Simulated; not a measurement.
A made-up structure of C$_{2}$H$_{3}$SSi (charge -1), singlet:

```
7
angstrom
C 0.5216 0.0103 -0.0534
Si -0.7284 1.1321 -0.5063
C 0.4408 -1.5614 0.7357
S 0.1858 -3.1407 0.7891
H -0.5263 2.5311 -0.3711
H -2.0725 0.7204 -0.7071
H 1.5070 0.3858 0.0537
```

It is relaxed with PBE-D4/def2-SVPD and then PBE0-D4/def2-TZVPD. Atoms count as bonded within 1.22 times the sum of their covalent radii (H–H: 0.88 Å). The end point is not checked to be a true minimum.

(1) Does its bonding change? (A judgement: the text doesn't fix the answer.)

Results:

(1) By the calculation: No: no bond forms or breaks.

Where it ends: The first stage lowers the energy by 3.26 eV in 23 steps. It ends as C₂H₃SSi ([SiH2][CH][C][S]), total charge -1:
| atom | x (Å) | y (Å) | z (Å) |
| --- | --- | --- | --- |
| C1 | 0.8460 | -0.0387 | -0.1994 |
| Si2 | -0.5232 | 1.3006 | -0.6644 |
| C3 | 0.3072 | -0.9833 | 0.4761 |
| S4 | -0.4015 | -2.1405 | 1.3147 |
| H5 | -1.1633 | 1.5004 | 0.7087 |
| H6 | -1.6157 | 0.3747 | -1.1968 |
| H7 | 1.8786 | 0.0643 | -0.4983 |

Labels in which every atom is bracketed show which atoms are joined, not bond orders.

For scale, one of the runs: PBE0-D4/def2-TZVPD relaxation, 190 basis functions, launched by `dft run in.yaml --threads 2 --pin off --events-out ev --progress --plain --max-ram 4352MiB`. The run took about 43 s on 2 CPU threads of an Arm Neoverse V1 (shared host).
